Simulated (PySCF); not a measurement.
Species: AlMe2(amdMe), C6H15AlN2.
Cartesian coordinates in Å at the PBE0-D3(BJ)/def2-SVP level; atoms count from 1:
```
atom  x, y, z in Å
Al1    1.0558   -0.0051    0.7388
C2     0.9246   -0.0324    2.7015
H3    -0.1187    0.0370    3.0514
H4     1.4825    0.8003    3.1640
H5     1.3492   -0.9610    3.1218
C6     2.8153    0.0031   -0.1432
H7     2.7329   -0.0647   -1.2408
H8     3.4466   -0.8386    0.1909
H9     3.3811    0.9235    0.0845
N10   -0.2878    1.0999   -0.1587
C11   -0.7081    2.4366   -0.4497
C12   -0.9088    0.0068   -0.5891
C13   -2.1277    0.0163   -1.4554
N14   -0.2915   -1.0943   -0.1759
C15   -0.7088   -2.4252   -0.4963
H16   -0.7555    2.6476   -1.5341
H17    0.0104    3.1459   -0.0159
H18   -1.6985    2.6809   -0.0208
H19   -1.8269    0.0437   -2.5155
H20   -2.7472    0.9014   -1.2609
H21   -2.7332   -0.8863   -1.3021
H22   -0.0032   -3.1430   -0.0554
H23   -0.7304   -2.6207   -1.5845
H24   -1.7099   -2.6723   -0.0948
```

NICS is the negative of the GIAO shielding at a point without a nucleus: at the ring centre (0) and 1 Å above and below it (1); zz is the component along the ring normal. Level: GIAO B3LYP/pcSseg-1 (pcSseg-2 on Al) (PySCF, non-relativistic, gas phase) on the PBE0-D3(BJ)/def2-SVP geometry, one conformer.

Ring bond lengths (Å): Al1–N10 1.958, N10–C12 1.329, C12–N14 1.328, N14–Al1 1.959.

Q: Give the NICS values of each ring in ppm.

A: 
| ring | type | NICS(0) | NICS(1), two faces | NICS(1)zz, two faces | rms pucker (Å) | centre to ring atoms, mean (Å) |
| --- | --- | --- | --- | --- | --- | --- |
| Al1–N10–C12–N14 | 4-membered ring with Al and 2 N | -4.1 | -1.8 / -1.9 | 1.7 / 1.5 | 0.00 | 1.15 |

Q: What do they say, and how far can they be read as aromaticity?

A: 
- Al1–N10–C12–N14: mean NICS(1)zz 1.6 ppm, near zero. Al1 has four or more neighbours; no verdict on aromaticity is drawn.

Q: How do the values depend on the level or the medium?

A: 
| level | NICS(0), Al1–N10–C12–N14 | mean NICS(1)zz, Al1–N10–C12–N14 |
| --- | --- | --- |
| B3LYP/pcSseg-1 (pcSseg-2 on Al), gas | -4.1 | 1.6 |
| PBE/pcSseg-1 (pcSseg-2 on Al), gas | -4.1 | 1.6 |
| PBE0/pcSseg-1 (pcSseg-2 on Al), gas | -4.2 | 1.5 |

The geometry is the same throughout.

Hardware: an Intel Xeon Platinum 8488C with 2 threads, no GPU, shared host with 96 logical CPUs at a one-minute load of 22. Cost: 29 s wall, 70 s CPU, 2.1 GiB resident at most. This is the whole shielding run at B3LYP/pcSseg-1 (pcSseg-2 on Al), SCF included.
